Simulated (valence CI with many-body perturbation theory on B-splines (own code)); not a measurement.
**Level structure of Ac¹⁸⁺**

Computed by valence CI with perturbative core correlation (CI+MBPT): three valence electrons over a frozen Dirac-Fock core [Xe] 4f14, a basis of 7 s, 7 p, 8 d, 6 f, 4 g, 1 h functions for each j, with the one-electron correlation potential Σ1 (screened to all orders), the two-electron term Σ2, the three-electron term Σ3, Breit, model QED; selected single and double excitations, second order for the rest, scaled by the run's own slope (own B-spline code, finite nucleus).

No measured spectrum was set against this ion. As an estimate, terms of the open shell hold to 2 to 4 % of their energy, and close levels can change places. The list stops below the first excitations out of the core. Only levels of the ground parity were solved; by the run's estimate the other parity begins above the list, which can be wrong where configurations are misplaced.

Levels 1 to 19 of 19, with energies above the lowest level, (5d3/2^3) J=3/2. "Leading %" is the weight of the configuration and term that name the level; weights of strongly mixed levels are sums over their largest components and can fall short, so below about 35 % the name and the second component can differ from the true leading terms, or belong to a minority configuration. In the jj column 3d3/2^4 stands for four electrons in 3d with j = 3/2.

```tsv
No.	Configuration	Term	J	E (cm⁻¹)	Leading %	g	Leading jj	Second component
1	5d3	4F	3/2	0.0	53	0.668	5d3/2^3 (95 %)	34 % 5d3 2D
2	5d3	4F	5/2	50984	86	1.052	5d3/2^2 5d5/2 (98 %)	13 % 5d3 2D
3	5d3	4P	3/2	61331	40	1.226	5d3/2^2 5d5/2 (96 %)	30 % 5d3 2P
4	5d3	2G	7/2	66551	44	1.070	5d3/2^2 5d5/2 (92 %)	42 % 5d3 4F
5	5d3	2G	9/2	68687	42	1.061	5d3/2^2 5d5/2 (98 %)	42 % 5d3 2H
6	5d3	4P	1/2	69195	61	1.889	5d3/2^2 5d5/2 (99 %)	39 % 5d3 2P
7	5d3	4P	5/2	100730	51	1.343	5d3/2^2 5d5/2 (85 %)	30 % 5d3 2D
8	5d3	4F	7/2	117730	56	1.092	5d3/2 5d5/2^2 (95 %)	40 % 5d3 2G
9	5d3	4F	9/2	124240	53	1.141	5d3/2 5d5/2^2 (95 %)	43 % 5d3 2H
10	5d3	4P	3/2	131470	41	1.141	5d3/2 5d5/2^2 (99 %)	40 % 5d3 2D
11	5d3	2P	1/2	135690	61	1.445	5d3/2 5d5/2^2 (99 %)	39 % 5d3 4P
12	5d3	2H	11/2	140040	100	1.090	5d3/2 5d5/2^2 (100 %)	
13	5d3	2D	5/2	140470	46	1.215	5d3/2 5d5/2^2 (85 %)	25 % 5d3 4P
14	5d3	2D	5/2	150410	46	1.108	5d3/2 5d5/2^2 (96 %)	39 % 5d3 2F
15	5d3	2F	7/2	153640	83	1.104	5d3/2 5d5/2^2 (97 %)	15 % 5d3 2G
16	5d3	2D	3/2	180000	62	0.988	5d3/2 5d5/2^2 (80 %)	30 % 5d3 2P
17	5d3	2G	9/2	189830	54	1.147	5d5/2^3 (96 %)	31 % 5d3 4F
18	5d3	2D	3/2	212740	62	1.035	5d5/2^3 (81 %)	28 % 5d3 2P
19	5d3	2D	5/2	228580	64	1.162	5d5/2^3 (92 %)	22 % 5d3 2F
```

The ionisation energy to 5d2 3F_2 of the next ion comes out as 417.26 eV (NIST: 416 ± 3 eV (theoretical)). All 19 levels together are meant to be complete up to 561940 cm⁻¹.

The calculation behind this took 92 s of wall time on one thread of Arm Neoverse N1. The host was shared, so the time is rough.
